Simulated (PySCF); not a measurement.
This PySCF input asks for the NMR shieldings of `CCO[Si@@H](C)[SiH2]CCl`, C4H13ClOSi2; the geometry comes from GFN2-xTB.

```python
import basis_set_exchange as bse
import numpy as np
from pyscf import gto, dft
from pyscf.prop import nmr

atoms = """
C     3.402319    0.994567   -0.145633
C     2.449861   -0.093512    0.325692
O     1.125346    0.337854    0.174801
Si   -0.204676   -0.503922   -0.236244
C    -0.613155   -1.897825    1.006800
Si   -1.716244    1.232783   -0.259151
C    -3.476454    0.502029   -0.044086
Cl   -3.724153   -0.750771   -1.288960
H     3.238763    1.904225    0.425874
H     3.224247    1.210895   -1.195798
H     4.431508    0.671047   -0.016936
H     2.615254   -1.011243   -0.248848
H     2.623740   -0.318991    1.384988
H     0.032731   -1.190960   -1.523540
H    -0.738225   -1.509199    2.015595
H     0.173072   -2.649640    1.044557
H    -1.533016   -2.407914    0.736579
H    -1.782736    1.979001   -1.524098
H    -1.641234    2.261965    0.794120
H    -4.261138    1.239006   -0.187692
H    -3.634731    0.017548    0.916213
"""
names = dict.fromkeys(["C", "O", "Si", "Cl", "H"], "pcSseg-1")
basis = {el: gto.basis.parse(bse.get_basis(n, elements=[el], fmt="nwchem")) for el, n in names.items()}
mol = gto.M(atom=atoms, basis=basis, charge=0, verbose=0)
mf = dft.RKS(mol, xc="PBE0")
mf.grids.level = 2
mf.grids.alignment = dft.numint.BLKSIZE   # the property module wants whole blocks of grid points
mf.conv_tol = 1e-9
mf.kernel()

calc = nmr.RKS(mf)   # GIAO
C = mf.mo_coeff
Co = C[:, mf.mo_occ > 0]
resp = mf.gen_response(singlet=True, hermi=2)
def vind(x):   # induced exchange potential for any number of trial vectors
    d = np.einsum("pi,xij,qj->xpq", C, 2 * x.reshape(-1, C.shape[1], Co.shape[1]), Co, optimize=True)
    return np.einsum("xpq,pi,qj->xij", resp(d - d.transpose(0, 2, 1)), C, Co, optimize=True).ravel()
mo1, _ = nmr.rhf.solve_mo1(calc, with_cphf=vind)
sigma = calc.kernel(mo1)
for i, s in enumerate(sigma):   # ppm
    print("%2d %-2s %9.2f" % (i, mol.atom_pure_symbol(i), np.trace(s) / 3))
```

Question: What does it print?

Answer: 
```
 0 C     166.12
 1 C     122.27
 2 O     301.79
 3 Si    352.82
 4 C     187.35
 5 Si    420.64
 6 C     157.00
 7 Cl    907.82
 8 H      30.26
 9 H      30.40
10 H      30.81
11 H      28.18
12 H      27.67
13 H      26.04
14 H      31.42
15 H      30.91
16 H      31.53
17 H      27.68
18 H      27.56
19 H      28.63
20 H      28.82
```

These numbers come from an equivalent density-fitted implementation of the same equations, which agrees with the script to about 0.01 ppm for H and up to a few tenths of a ppm for heavy atoms, so last digits may differ.

Question: Turn these shieldings into chemical shifts. Referencing at the same level of theory: TMS for ¹³C (186.93 ppm) and ²⁹Si (349.16 ppm) and ¹H (31.72 ppm); ¹⁷O (336.08 ppm) vs H2O; ³⁵Cl (949.78 ppm) against HCl.

Answer: Averaging equivalent atoms: C 1: 64.7; C 6: 29.9; C 0: 20.8; C 4: -0.4; O 2: 34.3; Si 3: -3.7; Si 5: -71.5; Cl 7: 42; H 13: 5.68; H 18: 4.15; H 12: 4.04; H 17: 4.04; H 11: 3.53; H 19: 3.09; H 20: 2.90; H 8/9/10: 1.23; H 14/15/16: 0.43 ppm. Experimental scales use liquid or dissolved standards, which lie at an offset from isolated H2O (liquid H2O: subtract about 36 ppm).

Size and cost of the density-fitted run: 222 basis functions, 44 s wall time on 1 thread of an Intel Xeon 6975P-C, shared host; peak memory 1.1 GiB.
